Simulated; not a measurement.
The numbers below are computed, except where a source is named.
All-electron atom: Ra31+ in [Kr] 4d10 4f11 (the NIST ground configuration).

Code: a radial shooting solver on a logarithmic mesh with Libxc functionals. Model: scalar-relativistic Kohn-Sham, PBE, spin-polarised, spherical densities, finite nucleus; open shells are filled with parallel spins first (spin-orbit coupling, left out, can overturn this in heavy ions); Fermi nuclear charge, rms radius 5.7211 fm.

Energy parts (hartree):
part                       energy
total                 -24497.6166
kinetic                28351.6004
electron-nucleus      -59530.4648
Hartree                 7079.5173
exchange-correlation    -398.2695

Orbitals (lengths in bohr, moments of r in powers of bohr):
orbital  occ.  eigenvalue (hartree)      <r^2>       <r^4>
1s down     1             -3862.798  0.0002963   2.474e-07
1s up       1             -3862.798  0.0002963   2.474e-07
2s up       1             -739.2995   0.004451  0.00003457
2s down     1             -739.2945   0.004450  0.00003457
2p up       3             -628.9620   0.003893  0.00003018
2p down     3             -628.9578   0.003893  0.00003018
3s up       1             -209.8162    0.02843    0.001216
3s down     1             -209.6835    0.02841    0.001214
3p up       3             -178.7647    0.02997    0.001403
3p down     3             -178.6262    0.02994    0.001400
3d up       5             -149.9934    0.02485    0.001074
3d down     5             -149.8869    0.02481    0.001071
4s up       1             -76.42937     0.1283     0.02334
4s down     1             -76.23199     0.1285     0.02339
4p up       3             -65.99213     0.1458     0.03057
4p down     3             -65.80689     0.1460     0.03066
4d up       5             -54.95206     0.1549     0.03607
4d down     5             -54.76909     0.1553     0.03623
4f up       7             -43.26335     0.1456     0.03539
4f down     4             -43.05694     0.1463     0.03574

The highest occupied level is 4f down at -1171.6 eV. The density falls to 0.001 e/bohr^3 at r = 1.14 bohr. Summed over all electrons, <r^2> = 4.805 bohr^2, which gives a Langevin (diamagnetic) susceptibility term of -3.81 x 10^-6 cm^3/mol. The electron density at the nucleus is 4.84e+06 e/bohr^3 (large components only). For comparison, the ionisation energy in NIST's Atomic Spectra Database is 1180 eV (theoretical). In exact Kohn-Sham theory the highest level is minus the ionisation energy, but local and semilocal functionals leave it too shallow, through self-interaction and a potential that decays too fast; potentials with the right tail come closer. The spin density at the nucleus is -39.13 e/bohr^3 (1s 0.11, 2s -7.79, 3s -74.15, 4s 42.69).

The run behind this needed 0.21 s of wall time on one thread (processor not recorded).
